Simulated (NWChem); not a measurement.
|  | SMILES | formula | geometry optimised at |
|---|---|---|---|
| A | C1(OCCO1)=O | C3H4O3 | B3LYP/6-31G* (spherical d) |
| B | C1[SiH2]C[SiH2]1 | C2H8Si2 | PBE0/def2-SVP |
| C | [O]=[Ru](=[O])(=[O])=[O] | RuO4 | PBE0/def2-SVP |
| D | Cl[C]F | CClF, singlet | PBE0/def2-SVP |

Rank by dipole moment, lowest first, as NWChem gives it at PBE/def2-SVP; def2 core potentials past Kr. Flexible species stand in one conformer each, which need not be the lowest.

C (0.00 D), B (0.39 D), D (1.12 D), A (5.08 D)
